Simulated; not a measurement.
`C[O][Zr]1234([NH2])([N](C)C)[C@H]5[C@@H]1[C@@H]2[C@@H]3[C@H]54` + H–F → `C[O][Zr]1234([F])([N](C)C)[C@H]5[C@@H]1[C@@H]2[C@@H]3[C@H]54` + NH₃  (ligand exchange at a Zr–N bond)

Gas-phase electronic energies from the program, PBE0-D4/def2-TZVP geometries. CCSD(T)/CBS adds triple-zeta CCSD(T) − MP2 to the extrapolated MP2 energy (def2 sets, frozen cores). This one scheme is used for every species. Functionals use def2-TZVPP. def2 core potentials past Kr. For Zr outer-core shells are correlated without core-valence functions, which leaves a few kJ/mol of doubt a bond. Each species was taken in one conformer, which may not be the lowest.

```
             level  ΔE (eV)
               PBE    -1.35
            r2SCAN    -1.39
           r2SCAN0    -1.34
           LC-ωPBE    -1.41
       HF/def2-SVP    -1.52
      MP2/def2-SVP    -1.35
    MP2/def2-TZVPP    -1.16
CCSD(T)/def2-TZVPP    -1.22
```

Question: What does CCSD(T)/CBS give? (An estimate is asked.)

Answer: the program gave: -1.20 eV. The listed levels differ from it by -0.15, -0.19, -0.14, -0.21, -0.32, -0.15, 0.04, -0.02 eV.

Largest T1 diagnostic among the species: 0.015.

The D4 term adds +0.08 eV with B3LYP and +0.05 eV with PBE0; it sums over pairs of atoms, weighted by their polarisabilities, and B3LYP, whose exchange is more repulsive, gets the larger term. From BLYP to BHLYP (50 % exact exchange), in def2-TZVPP and without D4, ΔE moves by +0.04 eV.

B3LYP here is the variant with VWN-RPA as its local correlation; programs differ in this.

CCSD(T)/CBS has its own doubt, a few kJ/mol and more with outer-core shells, so smaller differences from it don't rank the levels.

Wall-clock times of runs on species here (2 to 28 atoms): PBE0-D4/def2-TZVPP single point (4 runs), 0.15 to 12 s each on 2 to 11 threads, plus one NVIDIA H100 GPU for 2 of the runs; CCSD(T)/def2-TZVPP single point (4 runs), 0.25 s to 1.9 min each on 2 to 11 threads, plus one NVIDIA H100 GPU for 2 of the runs. The processor was AMD EPYC 7R13 (where recorded). Some hosts were shared, so the times are rough. The program was a development build.
